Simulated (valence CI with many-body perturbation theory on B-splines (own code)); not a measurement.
**Energy levels of Th LXXVII**

Calculated by configuration interaction combined with many-body perturbation theory (CI+MBPT): four valence electrons over a frozen Dirac-Fock core [Ne], radial functions for each j: 9 s, 9 p, 8 d, 6 f, 3 g, 1 h, with the one-electron correlation potential Σ1 (screened to all orders), the two-electron term Σ2, the three-electron term Σ3, Breit, model QED; selected single and double excitations, second order for the rest, scaled by the run's own slope (own B-spline code, finite nucleus).

The last digits are not significant, and no measured levels were compared; by estimate large intervals hold to a few tenths of a per cent, small ones and those within an open d or f shell to about a per cent.

Levels 1 to 45 of 45, with energies above the lowest level, (3s^2 3p1/2^2) J=0. "Leading %" is the weight of the configuration and term that name the level; weights of strongly mixed levels are sums over their largest components and can fall short, so below about 35 % the name and the second component can differ from the true leading terms, or belong to a minority configuration. In the jj column 3d3/2^4 stands for four electrons in 3d with j = 3/2. Lifetimes count E1, E2, E3, M1 and M2 decay at the calculated energies, and are blank where another channel may lead or the interval is too uncertain; long ones can be off by a factor of two.

```
No.  Configuration  Term  J  E (eV)  Leading %      g                    Leading jj  Lifetime
  1         3s²3p²    ³P  0     0.0         68                 3s^2 3p1/2^2 (100 %)          
  2         3s²3p²    ³P  1   920.6        100  1.482      3s^2 3p1/2 3p3/2 (100 %)    214 ps
  3         3s²3p²    ¹D  2   931.8         66  1.148      3s^2 3p1/2 3p3/2 (100 %)   4.89 ns
  4          3s3p³   ³P°  2  1156.0         48  1.490       3s 3p1/2^2 3p3/2 (98 %)   19.6 ps
  5          3s3p³   ¹P°  1  1187.3         24  1.041       3s 3p1/2^2 3p3/2 (75 %)    308 fs
  6        3s²3p3d   ³F°  2  1202.7         74  0.749       3s^2 3p1/2 3d3/2 (99 %)   53.6 ps
  7        3s²3p3d   ³D°  1  1265.4         39  0.895       3s^2 3p1/2 3d3/2 (76 %)   35.7 fs
  8        3s²3p3d   ³P°  2  1429.4         47  1.273       3s^2 3p1/2 3d5/2 (99 %)   1.11 ps
  9        3s²3p3d   ³F°  3  1432.1         48  1.093      3s^2 3p1/2 3d5/2 (100 %)   1.48 ps
 10        3s3p²3d    ³D  1  1444.1         47  0.457      3s 3p1/2^2 3d3/2 (100 %)   10.2 ps
 11        3s3p²3d    ³D  2  1454.0         30  1.099       3s 3p1/2^2 3d3/2 (99 %)   10.4 ps
 12        3s3p²3d    ³D  3  1664.9         38  1.325      3s 3p1/2^2 3d5/2 (100 %)   1.39 ps
 13        3s3p²3d    ³D  2  1683.2         26  1.031       3s 3p1/2^2 3d5/2 (99 %)   1.30 ps
 14         3s²3p²    ³P  2  1862.4         65  1.308           3s^2 3p3/2^2 (99 %)   45.2 ps
 15         3s²3p²    ¹S  0  1888.3         67                  3s^2 3p3/2^2 (99 %)   59.6 ps
 16          3s3p³   ³D°  2  2061.9         49  1.518       3s 3p1/2 3p3/2^2 (95 %)    345 fs
 17          3s3p³   ³D°  3  2087.1         95  1.303       3s 3p1/2 3p3/2^2 (95 %)    489 fs
 18          3s3p³   ³P°  0  2099.0         81              3s 3p1/2 3p3/2^2 (81 %)    299 fs
 19          3s3p³   ¹D°  2  2116.2         50  1.091       3s 3p1/2 3p3/2^2 (64 %)    150 fs
 20          3s3p³   ³P°  1  2119.1         27  1.249       3s 3p1/2 3p3/2^2 (75 %)    187 fs
 21          3s3p³   ³P°  1  2136.0         32  1.320       3s 3p1/2 3p3/2^2 (98 %)   52.7 fs
 22        3s²3p3d   ³F°  3  2171.5         48  1.064       3s^2 3p3/2 3d3/2 (95 %)   81.6 fs
 23        3s²3p3d   ³P°  1  2182.9         40  1.118       3s^2 3p3/2 3d3/2 (75 %)   40.6 fs
 24        3s²3p3d   ³P°  0  2183.6         81              3s^2 3p3/2 3d3/2 (81 %)   51.3 fs
 25        3s²3p3d   ³D°  2  2184.1         34  1.050       3s^2 3p3/2 3d3/2 (60 %)   32.7 fs
 26        3s3p²3d    ⁵F  2  2328.3         33  1.111   3s 3p1/2 3p3/2 3d3/2 (83 %)   1.18 ps
 27        3s3p²3d    ⁵D  0  2335.0         77          3s 3p1/2 3p3/2 3d3/2 (96 %)   5.21 ps
 28        3s3p²3d    ⁵D  1  2337.9         49  1.099  3s 3p1/2 3p3/2 3d3/2 (100 %)   2.70 ps
 29        3s²3p3d   ³F°  4  2341.7         99  1.230       3s^2 3p3/2 3d5/2 (99 %)    120 ps
 30        3s3p²3d    ⁵F  3  2345.4         41  1.109   3s 3p1/2 3p3/2 3d3/2 (99 %)   2.42 ps
 31        3s²3p3d   ¹D°  2  2355.4         43  1.207       3s^2 3p3/2 3d5/2 (98 %)   1.64 ps
 32            3p⁴    ³P  2  2361.4         35  1.227        3p1/2^2 3p3/2^2 (53 %)    174 fs
 33        3s3p²3d    ³G  4  2368.1         33  1.130   3s 3p1/2 3p3/2 3d3/2 (98 %)   12.7 ps
 34        3s²3p3d   ³D°  3  2380.9         66  1.205       3s^2 3p3/2 3d5/2 (97 %)    653 fs
 35            3p⁴    ¹S  0  2381.0         42               3p1/2^2 3p3/2^2 (65 %)    146 fs
 36        3s3p²3d    ³F  2  2384.7         52  0.905   3s 3p1/2 3p3/2 3d3/2 (85 %)    147 fs
 37        3s²3p3d   ¹P°  1  2395.3         61  1.068       3s^2 3p3/2 3d5/2 (98 %)    887 fs
 38        3s3p²3d    ³D  3  2395.6         31  1.186   3s 3p1/2 3p3/2 3d3/2 (98 %)   74.4 fs
 39        3s3p²3d    ³P  1  2401.6         28  1.569   3s 3p1/2 3p3/2 3d3/2 (99 %)   70.0 fs
 40        3s3p²3d    ³G  3  2405.8         38  0.985   3s 3p1/2 3p3/2 3d3/2 (99 %)   66.9 fs
 41        3s3p²3d    ³D  1  2407.4         47  0.849   3s 3p1/2 3p3/2 3d3/2 (99 %)   59.3 fs
 42        3s3p²3d    ³D  2  2408.4         21  1.303   3s 3p1/2 3p3/2 3d3/2 (82 %)   45.6 fs
 43        3s3p²3d    ³F  2  2440.4         22  0.967   3s 3p1/2 3p3/2 3d3/2 (62 %)   36.3 fs
 44        3s3p²3d    ³D  1  2443.6         39  0.984   3s 3p1/2 3p3/2 3d3/2 (98 %)   33.2 fs
 45        3s3p²3d    ³P  0  2448.1         38          3s 3p1/2 3p3/2 3d3/2 (42 %)   42.7 fs
```

The ionisation energy to 3s²3p ²P°1/2 of the next ion comes out as 10789 eV (NIST: 10790 ± 110 eV (theoretical)). All 45 levels together are meant to be complete up to 2449.7 eV.

The calculation behind this took 32 s of wall time on one thread of AMD EPYC 7R43 (Zen 3). The host was shared, so the time is rough.
